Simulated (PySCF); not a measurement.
Static polarisabilities and like-pair C6 coefficients by linear response at CAM-B3LYP/def2-SVPD (PySCF, frozen core in the response, non-relativistic, gas phase), PBE0-D3(BJ)/def2-SVP geometries, one conformer each; atomic units unless stated. Spin–orbit coupling is left out although an atom past zinc is present.

```csv
label,species,α,C6
P,`CCC(C)(C)[BH2-][NH3+]`,90.0,3488
Q,`C(F)C(=S)C`,60.2,1402
R,`ClC1=C2NC=CC2=CC=C1`,112.8,4591
S,`F[C@]1(C)CS1`,56.3,1324
T,`C=C(F)SC`,60.9,1431
U,`C1=C[Se][C@H](C2CC2)C1`,104.5,4239
```

**Question.** Estimate the unlike-pair coefficients by the rule C6(AB) = 2·C6(AA)·C6(BB) / [C6(AA)·αB/αA + C6(BB)·αA/αB], and compare with the geometric mean, for PR, PT, PU, QT, RS, RU, SU and TU.

**Answer.** 
```csv
pair,combination rule,geometric mean,ratio
PR,3987,4002,0.996
PT,2231,2234,0.998
PU,3840,3845,0.999
QT,1416,1416,1.000
RS,2459,2466,0.997
RU,4409,4412,0.999
SU,2368,2369,0.999
TU,2463,2463,1.000
```

The rule is exact for one-pole polarisabilities and never exceeds the geometric mean; the two meet where both partners have the same effective excitation energy. These unlike-pair values are estimates, not computed integrals.

Timing: 6 timed runs behind this (TDDFT CAM-B3LYP/def2-SVPD; inputs of 10 to 23 atoms) took 23 s to 6 min of wall time each (median 65 s), on one thread (processor not recorded).
